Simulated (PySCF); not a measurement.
**Ionisation energy of Md⁹⁸⁺ by level of theory**

Md⁹⁸⁺ [He] 2s1 [2s1/2^1, M_J = 1/2] → Md⁹⁹⁺ 1s2, as a difference of total energies. Computed with PySCF 2.14 in an even-tempered Gaussian basis (16 s from 110 bohr⁻², ratio 2.4; 14 p from 140 bohr⁻², ratio 2.4; 5 d from 440 bohr⁻², ratio 2.6; 4 f from 670 bohr⁻², ratio 2.6), with the two-component X2C-1e Hamiltonian. Correlated levels: nothing frozen; the 26 highest virtual spinors dropped. "Screened" scales the spin-orbit matrix elements by Boettger's factors to mimic the two-electron term; Breit and QED terms are absent.

```
                    method  ionisation energy (eV)
 GHF (screened spin-orbit)                 41619.1
GMP2 (screened spin-orbit)                 41619.4
```

For this ion Breit and QED terms and the two-electron picture change, all absent here, outweigh the correlation shift from GHF to GMP2.

For comparison: 41548 ± 6 eV (theoretical estimate listed by NIST; NIST Atomic Spectra Database, ionization energies).
